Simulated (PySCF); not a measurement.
PySCF input:

```python
from pyscf import gto, scf, dft

mol = gto.M(
    atom='''
    Sn   -0.02797399   -0.02575360    0.03654894
    O     1.39170360    0.33420287   -1.15405831
    O    -1.48279100   -0.13502874    1.07454956
    H     2.12739847   -0.30571300   -1.19137685
    ''',
    basis='def2-tzvpd',
    ecp='def2-tzvp',
    charge=1,
    spin=0,
    verbose=4,
)

mf = dft.RKS(mol, xc='pw6b95').density_fit(auxbasis='def2-universal-jkfit')
mf.grids.level = 3
mf.conv_tol = 1e-9
mf.max_cycle = 100
mf.max_memory = 1500
mf.kernel()
if not mf.converged:
    mf = mf.newton()
    mf.kernel(mf.make_rdm1())
mf.analyze()
```

Q: What final total energy does it print?

A: -365.34303 Eh (PW6B95/def2-TZVPD).

It need not be the lowest isomer of its formula.
